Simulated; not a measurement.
PBE against CCSD(T) for [GaCl]+. Each level is taken at its own relaxed geometries (where no basis is named, def2-TZVP; correlated levels with the program's default frozen cores; DFT functionals carry a dispersion term only where D3 is named).

The structure compared is the lowest at CCSD(T) among those that both levels reach and that pass the checks made (modes over 15 cm⁻¹, clear bonding, no singlet with degenerate open orbitals and, where defined, T1 under 0.022 for singlets or 0.03 for open shells and <S²> within 0.1 of the pure value). Its geometry at CCSD(T):

```xyz
2

Ga    -0.6425    -0.5574    -0.6054
Cl     0.6425     0.5574     0.6054
```
Charge +1, spin multiplicity 2.

```json
[
 {"quantity": "mean Cl–Ga bond of the doublet (Å)", "LDA/6-31G*": "2.097", "PBE": "2.116", "r2SCAN": "2.078", "PBE0": "2.089", "CCSD(T)": "2.088", "PBE − CCSD(T)": "+0.028"},
 {"quantity": "highest mode of the doublet (cm⁻¹)", "LDA/6-31G*": "408", "PBE": "396", "r2SCAN": "440", "PBE0": "425", "CCSD(T)": "437", "PBE − CCSD(T)": "-40"}
]
```

Open shells are unrestricted. CCSD(T) started from a stationary point reached with PBE0/def2-TZVP. Multiplicity 4 is left out (unconverged or unlike at the two levels, or too high above the lowest end found). The multiplicity alone is fixed; the levels may sit in different spatial states. 

CCSD(T) is a level with limits of its own, so these are differences from it and not errors. Atoms up to krypton are treated without relativity. Differences are taken before rounding.
Like structures have the same bonds, angles within 12° and torsions within 30°; open shells and d-metal species must also agree within 0.045 Å and 12 % in the top mode, and such a diatomic may not be both longer by over 0.015 Å and stiffer by over 3 % at one level, to screen out the grossest mismatches of electronic state.
Bonds are judged by distance (1.2 times the sum of covalent radii, 1.32 for bridging hydrogen, 1.5 where pieces are held stiffly; atoms across a flat four-ring of two O, N, S or halogen bridges, and doubly bridged s-block atoms, are not joined).
